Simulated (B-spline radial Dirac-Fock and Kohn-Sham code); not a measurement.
Magnetic form factor of the 5d shell of Ra¹⁶⁺

System: radium as Ra¹⁶⁺, [Xe] 4f14 5d4.

Level of theory: configuration-average Dirac-Fock orbitals; a radial finite-basis atomic code. ⟨j_K⟩ is the integral of the 5d radial density with the spherical Bessel function j_K(4πsr), s = sin θ/λ.

```tsv
s (Å⁻¹)	⟨j0⟩	⟨j2⟩	⟨j4⟩
0	1.0000	0.0000	0.0000
0.08	0.9592	0.0162	0.0001
0.1	0.9369	0.0249	0.0002
0.12	0.9102	0.0353	0.0004
0.14	0.8795	0.0471	0.0008
0.16	0.8451	0.0601	0.0014
0.19	0.7877	0.0813	0.0026
0.23	0.7026	0.1115	0.0053
0.27	0.6112	0.1421	0.0095
0.31	0.5174	0.1711	0.0153
0.37	0.3800	0.2077	0.0273
0.44	0.2366	0.2354	0.0458
0.52	0.1077	0.2433	0.0704
0.61	0.0139	0.2240	0.0980
0.72	-0.0347	0.1727	0.1235
0.85	-0.0301	0.0999	0.1337
1	0.0062	0.0321	0.1182
1.18	0.0405	-0.0069	0.0778
1.39	0.0465	-0.0079	0.0313
```

Radial moments of the shell: ⟨r²⟩ = 0.8802, ⟨r⁴⟩ = 1.097, ⟨r⁶⟩ = 1.796 in powers of bohr.

Values without a named source are computed, but for edge energies of neutral atoms, which are taken from tables.
